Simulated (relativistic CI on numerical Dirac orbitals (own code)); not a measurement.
**Bk LXXXI: q coefficients and field-shift factors**

Calculated at this level of theory: Dirac-Coulomb-Breit CI, separate exchange-only KLI orbitals for each configuration, derivatives by finite differences, unscaled Slater integrals, QED left out (own radial code, finite nucleus).

CI space (outside the closed core [Ne]): 3s2 3p5, 3s2 3p4 3d, 3s 3p6, 3s 3p5 3d, 3s 3p4 3d2, 3p6 3d, 3p5 3d2, 3p4 3d3. Double excitations out of closed p, d and f shells are left out; levels of such configurations are missing from the list, as are those of other unlisted configurations, and high levels can miss mixing partners.

With x = (α/α₀)² − 1 an excitation energy changes as ω = ω₀ + qx; K = 2q/ω₀ is the relative enhancement. Terms are leading LS components, so labels can repeat. The field-shift factor is F = δν/δ⟨r²⟩ for the transition from the lowest level.

Lowest level 3s2 3p5 2P°_3/2.

| Level | ω₀ (cm⁻¹) | q (cm⁻¹) | K | F (GHz/fm²) |
| --- | --- | --- | --- | --- |
| 3s2 3p4 3d 2D_3/2 | 2701418 | 300600 | 0.223 | 132 |
| 3s2 3p4 3d 4D_5/2 | 2781256 | 301300 | 0.217 | 138 |
| 3s2 3p4 3d 4P_1/2 | 2791149 | 309500 | 0.222 | 104 |
| 3s2 3p4 3d 2F_7/2 | 2797476 | 274500 | 0.196 | 143 |
| 3s2 3p4 3d 2D_3/2 | 3049815 | 312600 | 0.205 | 153 |
| 3s2 3p4 3d 2F_7/2 | 4937083 | 2.603e+06 | 1.05 | 356 |
| 3s2 3p4 3d 4F_9/2 | 4956214 | 2.59e+06 | 1.05 | 373 |
| 3s2 3p4 3d 2P_1/2 | 5067923 | 2.641e+06 | 1.04 | 242 |
| 3s2 3p4 3d 2D_5/2 | 5301751 | 2.632e+06 | 0.993 | 363 |
| 3s2 3p4 3d 2P_3/2 | 5387912 | 2.642e+06 | 0.981 | 367 |
| 3s2 3p4 3d 2D_5/2 | 5439970 | 2.644e+06 | 0.972 | 337 |
| 3s2 3p5 2P°_1/2 | 10814130 | 1.59e+07 | 2.94 | -10500 |
| 3s 3p6 2S_1/2 | 13230316 | 1.654e+07 | 2.5 | -46700 |

At this charge energies of transitions that change n are usually good to better than 1 %, and those within a shell (Δn = 0) to a few per cent.
